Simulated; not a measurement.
`B[SiH2]SC#N` + `OB1CO1` → `BOB1CO1` + `N#CS[SiH3]` at 600 K and 1 bar (cleavage of the B–Si bond).

Isolated molecules relaxed with PBE0-D4/def2-TZVP; ΔE leaves out vibrations. CCSD(T)/CBS adds triple-zeta CCSD(T) − MP2 to the extrapolated MP2 energy (def2 sets, frozen cores). Each species was taken in one conformer, which may not be the lowest. Close contacts that the SMILES don't draw, and that count in the energies: S···B 2.08 Å in `B[SiH2]SC#N`.

```
      species  CCSD(T)/CBS energy (Eh)  H − E (kJ/mol)  S (J/(mol·K))
`B[SiH2]SC#N`               -806.76398           187.0          428.3
     `OB1CO1`               -215.03899           167.5          328.8
    `BOB1CO1`               -240.45540           209.3          396.9
 `N#CS[SiH3]`               -781.39734           139.8          386.1
```

H − E and S are ideal-gas, rigid-rotor, harmonic terms from PBE0-D4/def2-TZVP, for one conformer and one mirror image of each species. 1 Eh = 2625.50 kJ/mol, R = 8.31446 J/(mol·K).

Task: By hand: ΔE, ΔH, ΔS and ΔG.

Result: ΔE = (-240.45540) + (-781.39734) − (-806.76398) − (-215.03899) = -0.04977 Eh = -130.7 kJ/mol. Δ(H − E) = 209.3 + 139.8 − 187.0 − 167.5 = -5.4, so ΔH = -136.1 kJ/mol. ΔS = 396.9 + 386.1 − 428.3 − 328.8 = 25.9 J/(mol·K). ΔG = -136.1 − 600 × (25.9)/1000 = -151.6 kJ/mol.

Task: By hand: the equilibrium constant, and the temperature at which ΔG would vanish if ΔH and ΔS stayed fixed.

Result: log₁₀ K = −ΔG/(RT ln 10) = 13.2. ΔH and −TΔS have one sign here, so there is no such temperature.

ΔH outweighs TΔS. A doubt of 5 kJ/mol in ΔE shifts log₁₀ K by 0.4 here. Other conformers and mirror images would add mixing entropy, several J/(mol·K) or more a flexible species. Modes under 60 cm⁻¹, often nearly free rotors, make the harmonic entropy too high. These are equilibria of isolated gas molecules and say nothing of rates. Largest T1 diagnostic: 0.015 (customary marks: 0.02 for closed shells, 0.045 for open ones).

Wall-clock times of runs on species here (7 to 9 atoms): PBE0-D4/def2-TZVP relaxation (4 runs), 15 s to 3.1 min each; PBE0-D4/def2-TZVP vibrational analysis (4 runs), 60 s to 3.3 min each. They ran on 2 threads of various Arm Neoverse and Intel Xeon processors. The hosts were shared, so the times are rough. The program was a development build.
